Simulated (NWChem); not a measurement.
|  | SMILES | formula | geometry optimised at |
|---|---|---|---|
| A | [F][Be][O][SiH3] | BeSiH3OF | PBE0/def2-SVP |
| B | [SiH3]O[Te]F | SiH3TeOF | PBE0/def2-SVP |
| C | [NH2][Mg][O][SiH3] | MgSiNH5O | PBE0/def2-SVP |
| D | [F][Zn][O][SiH3] | ZnSiH3OF | PBE0/def2-SVP |

Problem. Rank by static isotropic polarisability, lowest first, as NWChem gives it at CAM-B3LYP/def2-SVPD; def2 core potentials past Kr. Flexible species stand in one conformer each, which need not be the lowest.

Solution. A (42.5 bohr³), D (49.8 bohr³), C (60.5 bohr³), B (68.9 bohr³)
